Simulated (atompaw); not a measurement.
**Plane-wave convergence, PAW (atompaw) potential for palladium (Pd)**

| Item | Value |
| --- | --- |
| Element | palladium (Pd) |
| Generator | atompaw 4.2.0.5 |
| Type | PAW |
| Functional | LDA (PW92) |
| Relativity | scalar-relativistic |
| Frozen core | [Ar] 3d10 |
| Valence charge | 18 |
| Reference configuration | 4s2 4p6 4d10 5s0 5p0 |
| Partial waves | 4s (bound); 5s (bound, empty); 4p (bound); 5p (bound, empty); 4d (bound); 4d channel at 0.75 Ry |
| Local potential | troulliermartins scheme with l = 3 at 0 Ry, radius 1.70 bohr |
| Core correction | smooth core density matched at 1.85 bohr |
| Augmentation charge | besselshape compensation charge, radius 1.85 bohr; PAW radius 2.40 bohr; waves and projectors: bloechl |

The pseudo-atom Hamiltonian at the reference potential is diagonalised in spherical Bessel functions j_l(qr) that vanish at 20 bohr, with q² up to the cutoff. All-electron valence levels (Ry): 4s -6.2794, 5s -0.2654, 4p -3.7750, 5p -0.0262, 4d -0.3167.

Q: How do the lowest levels (Ry) of each channel move with the cutoff, and are there ghosts?

A:

```
cutoff (Ry)     s #1     s #2     p #1     p #2    p #3     d #1    f #1    f #2  Σ f·Δε (mRy)
          8  -0.4856  -0.0140  -0.0725   0.0527  0.1694   0.0680  0.1149  0.2473       37649.7
         12  -2.6414  -0.2291  -0.1279   0.0447  0.1503   0.0678  0.1149  0.2473       33003.2
         18  -5.0347  -0.2502  -1.4334  -0.0062  0.0738   0.0668  0.1149  0.2473       20373.3
         30  -6.1569  -0.2609  -3.3561  -0.0229  0.0657  -0.0205  0.1149  0.2473        5720.0
         40  -6.2577  -0.2647  -3.6913  -0.0251  0.0649  -0.2286  0.1149  0.2473        1426.5
         50  -6.2595  -0.2653  -3.7658  -0.0257  0.0646  -0.2985  0.1149  0.2473         276.0
         60  -6.2659  -0.2653  -3.7726  -0.0258  0.0646  -0.3135  0.1149  0.2473          72.7
         80  -6.2760  -0.2654  -3.7734  -0.0258  0.0646  -0.3165  0.1149  0.2473          17.7
        110  -6.2792  -0.2654  -3.7747  -0.0258  0.0646  -0.3166  0.1149  0.2473           2.5
        140  -6.2794  -0.2654  -3.7749  -0.0258  0.0646  -0.3167  0.1149  0.2473           0.4
        180  -6.2794  -0.2654  -3.7750  -0.0258  0.0646  -0.3167  0.1149  0.2473           0.0
        400  -6.2794  -0.2654  -3.7750  -0.0258  0.0646  -0.3167  0.1149  0.2473           0.0
```

Result: no extra level below or beside the all-electron valence levels (s, p, d, f tested); 10 mRy is reached at 90 Ry and 1 mRy at 140 Ry.

Time and hardware: the atompaw run behind this took 5.2 s of wall time on one thread (processor not recorded).
